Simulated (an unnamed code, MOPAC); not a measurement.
Si8Ge6H20 nanodot, form with Ge on one chosen set of sites, neutral singlet in the gas phase. 

Z-matrix (Å, degrees):
```
Ge
H 1 1.5600
Si 1 2.4002 2 109.15
H 3 1.5114 1 108.88 2 61.19
Ge 3 2.3985 4 110.45 1 120.53
H 5 1.5567 3 110.62 4 60.22
H 5 1.5569 6 108.03 3 120.72
Ge 3 2.3998 4 109.31 1 -118.17
H 8 1.5600 3 109.58 4 -61.94
Si 8 2.4013 9 110.20 3 -121.38
H 10 1.5090 8 109.41 9 -59.36
H 10 1.5090 11 108.22 8 -119.65
Si 10 2.3553 11 109.74 12 -119.90
H 13 1.5118 10 109.31 11 59.91
Si 13 2.3546 14 109.49 10 -120.45
H 15 1.5088 13 109.74 14 -58.43
H 15 1.5090 16 108.27 13 -120.24
Ge 13 2.4031 14 109.06 10 120.31
H 18 1.5565 13 109.72 14 -58.94
H 18 1.5567 19 107.97 13 -119.09
Si 18 2.4004 19 110.02 20 -120.02
H 21 1.5117 18 109.92 19 58.80
Si 21 2.3536 22 109.18 18 -120.11
H 23 1.5119 21 108.86 22 61.34
Si 23 2.3548 24 109.94 21 120.60
H 25 1.5090 23 110.02 24 59.63
H 25 1.5092 26 108.22 23 120.13
Ge 21 2.4013 22 109.07 23 -119.83
H 28 1.5601 21 108.95 22 -61.78
Si 28 2.3985 29 110.71 21 -120.90
H 30 1.5085 28 110.04 29 -60.34
H 30 1.5086 31 108.28 28 -120.17
Ge 30 2.3990 31 109.94 32 -120.25
H 33 1.5599 30 109.74 31 60.33
```
Charge 0, multiplicity 1.

All levels are single points at this geometry (PBE-D3(BJ)/def2-SVP); Pople sets use spherical d functions. Orbital energies aren't observables, and empty levels follow the basis.

```tsv
level	HOMO (eV)	LUMO (eV)	gap (eV)	dipole (D)	vertical IE, Delta-SCF (eV)
PBE-D3(BJ)/def2-SVP in the unnamed code	-6.23	-1.75	4.48	0.09	7.85
PBE0-D3(BJ)/def2-SVP in the unnamed code	-7.21	-1.07	6.14	0.08	8.34
AM1 in MOPAC	-9.67	-1.84	7.83	0.88	–
PM3 in MOPAC	-9.44	-3.58	5.85	1.51	–
PM6 in MOPAC	-8.40	-1.35	7.05	0.30	–
PM7 in MOPAC	-9.45	-2.27	7.18	0.27	–
```

The unnamed code is a program for electronic structure.
